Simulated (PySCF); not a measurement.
## From a computed spectrum to the compound

A species of 13 atoms with charge 0 has these harmonic modes (BP86, small Gaussian bases with core potentials, PySCF 2.14.0):

```json
{"cm⁻¹": "88", "km/mol": "2.4", "symmetry": "e"}
{"cm⁻¹": "88", "km/mol": "2.4", "symmetry": "e"}
{"cm⁻¹": "147", "km/mol": "0.0", "symmetry": "b1"}
{"cm⁻¹": "375", "km/mol": "25.7", "symmetry": "b2"}
{"cm⁻¹": "412", "km/mol": "0.0", "symmetry": "a1"}
{"cm⁻¹": "434", "km/mol": "0.3", "symmetry": "e"}
{"cm⁻¹": "434", "km/mol": "0.3", "symmetry": "e"}
{"cm⁻¹": "590", "km/mol": "2.0", "symmetry": "e"}
{"cm⁻¹": "590", "km/mol": "2.0", "symmetry": "e"}
{"cm⁻¹": "765", "km/mol": "1.4", "symmetry": "e"}
{"cm⁻¹": "765", "km/mol": "1.4", "symmetry": "e"}
{"cm⁻¹": "885", "km/mol": "0.0", "symmetry": "a2"}
{"cm⁻¹": "912", "km/mol": "0.1", "symmetry": "b2"}
{"cm⁻¹": "920", "km/mol": "12.0", "symmetry": "e"}
{"cm⁻¹": "920", "km/mol": "12.0", "symmetry": "e"}
{"cm⁻¹": "944", "km/mol": "0.0", "symmetry": "a1"}
{"cm⁻¹": "948", "km/mol": "0.0", "symmetry": "b1"}
{"cm⁻¹": "1165", "km/mol": "0.0", "symmetry": "a2"}
{"cm⁻¹": "1168", "km/mol": "0.0", "symmetry": "b1"}
{"cm⁻¹": "1222", "km/mol": "0.0", "symmetry": "a1"}
{"cm⁻¹": "1224", "km/mol": "26.8", "symmetry": "b2"}
{"cm⁻¹": "1379", "km/mol": "5.8", "symmetry": "e"}
{"cm⁻¹": "1379", "km/mol": "5.8", "symmetry": "e"}
{"cm⁻¹": "1488", "km/mol": "6.4", "symmetry": "b2"}
{"cm⁻¹": "1489", "km/mol": "0.0", "symmetry": "a1"}
{"cm⁻¹": "3034", "km/mol": "3.6", "symmetry": "e"}
{"cm⁻¹": "3034", "km/mol": "3.6", "symmetry": "e"}
{"cm⁻¹": "3041", "km/mol": "0.4", "symmetry": "b2"}
{"cm⁻¹": "3042", "km/mol": "0.0", "symmetry": "a1"}
{"cm⁻¹": "3119", "km/mol": "0.0", "symmetry": "a2"}
{"cm⁻¹": "3121", "km/mol": "0.0", "symmetry": "b1"}
{"cm⁻¹": "3136", "km/mol": "1.0", "symmetry": "e"}
{"cm⁻¹": "3136", "km/mol": "1.0", "symmetry": "e"}
```

**Question.** Which species is it, and in which structure?

**Answer.** Pt(C2H4)2 (singlet):
```xyz
13

Pt    0.0000    0.0000    0.0000
C     0.4988    0.4988    2.0258
C    -0.4988   -0.4988    2.0258
H     0.2397    1.5577    2.2023
H     1.5577    0.2397    2.2023
H    -1.5577   -0.2397    2.2023
H    -0.2397   -1.5577    2.2023
C     0.4988   -0.4988   -2.0258
C    -0.4988    0.4988   -2.0258
H     0.2397   -1.5577   -2.2023
H     1.5577   -0.2397   -2.2023
H    -1.5577    0.2397   -2.2023
H    -0.2397    1.5577   -2.2023
```
Ideal gas at 298.15 K and 1 bar: S = 344.3 J/(mol K), Cp = 113.4 J/(mol K), H − H(0 K) = 21.1 kJ/mol (rigid rotor, harmonic modes, spin degeneracy alone). 
 Other answers can fit too; this one was computed.

Time and hardware: the PySCF run behind this (13 atoms in its input) took 2.2 min of wall time on 2 threads of Intel Xeon Platinum 8375C (Ice Lake). The host was shared, so the time is rough.
